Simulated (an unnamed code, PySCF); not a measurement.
C₅H₆O, SMILES C(C(=O)C)C#C. Atoms are numbered in the order given.

```xyz
12

C      2.1787     1.0284     1.0169
C      1.4827     0.2088     0.4508
C      0.6355    -0.7551    -0.2291
C     -0.8592    -0.3963    -0.3807
C     -1.4244     0.6420     0.5485
O     -1.5185    -0.9771    -1.2110
H      2.8000     1.7490     1.5157
H      1.0119    -0.9823    -1.2407
H      0.6509    -1.7196     0.3147
H     -2.5118     0.7060     0.4177
H     -1.1673     0.4083     1.5945
H     -0.9577     1.6178     0.3354
```

The structure is a stationary point at r2SCAN-D4/def2-SVP. Other conformers were not sampled.

Two levels are set side by side: PBE-D3(BJ)/def2-SVP (unnamed code) and r2SCAN-D4/def2-SVP (unnamed code). Each level has its own optimised geometry; the coordinates shown are those of the second. Frequencies come from the Hessian of PySCF at each geometry. Differences are taken from unrounded values.

```tsv
quantity	r2SCAN-D4	PBE-D3(BJ)	PBE-D3(BJ) minus r2SCAN-D4
mean bond length (Å)	1.228	1.235	0.007
bond C1–C2 (Å)	1.215	1.223	0.008
bond C2–C3 (Å)	1.452	1.456	0.003
bond C3–C4 (Å)	1.545	1.552	0.007
bond C4–C5 (Å)	1.504	1.510	0.006
bond C4–O6 (Å)	1.209	1.217	0.008
bond C1–H7 (Å)	1.074	1.081	0.007
bond C3–H8 (Å)	1.103	1.110	0.007
bond C3–H9 (Å)	1.107	1.115	0.008
bond C5–H10 (Å)	1.097	1.104	0.007
bond C5–H11 (Å)	1.102	1.110	0.008
bond C5–H12 (Å)	1.102	1.110	0.008
highest harmonic wavenumber (cm⁻¹)	3476	3407	-69
mean harmonic wavenumber (cm⁻¹)	1356	1323	-34
zero-point energy (kcal/mol)	58.17	56.72	-1.45
```
